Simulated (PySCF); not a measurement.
## Spinor energies of Pu⁷⁷⁺ (plutonium, charge +77)

Start: [Ne] 3s2 3p5; 3p1/2 filled at m_j = +1/2; 3p3/2 filled at m_j = -3/2, -1/2, +1/2, +3/2. Calculated with PySCF 2.14 in an even-tempered Gaussian basis (17 s from 31 bohr⁻², ratio 2.4; 15 p from 40 bohr⁻², ratio 2.4; 4 d from 140 bohr⁻², ratio 2.6; 4 f from 210 bohr⁻², ratio 2.6): generalised Hartree-Fock with the X2C-1e Hamiltonian and a Gaussian nucleus; one run each with spin-orbit coupling (SO) screened by Boettger's factors, then bare. This is a chosen level, not necessarily the ground level.

| spinor shell | electrons | ε, screened SO (eV) | ε, bare SO (eV) | weight of nominal j (bare SO) | rms radius, bare SO (bohr) |
| --- | --- | --- | --- | --- | --- |
| 1s1/2 | 2 | -129512.9 | -129509.4 | 1.000 | 0.0148 |
| 2s1/2 | 2 | -30024.7 | -30023.9 | 1.000 | 0.0593 |
| 2p1/2 | 2 | -29243.8 | -29338.8 | 1.000 | 0.0493 |
| 3s1/2 | 2 | -11870.5 | -11870.3 | 1.000 | 0.144 |
| 3p1/2 | 1 | -11579.7 | -11604.4 | 1.000 | 0.136 |
| 3p3/2 | 4 | -10409.5 | -10403.4 | 1.000 | 0.152 |

Question: Where does 2p3/2 lie, and what is the 2p spin-orbit splitting (bare SO)?

Answer: At -24896.8 eV, 4442.0 eV above 2p1/2.

```tsv
quantity	screened SO	bare SO
E (hartree)	-22052.99715	-22056.87882
M_J	1/2	1/2
⟨J²⟩	0.750	0.750
⟨L²⟩	2.122	2.128
⟨S²⟩	0.872	0.878
```

Each row is a mean over spinors that exchange with the open shell spreads.

Breit and QED terms are absent; they matter most for the inner s and p1/2 levels.

Densities and radii are taken from the X2C orbitals without a picture-change correction, which distorts them close to the nucleus.
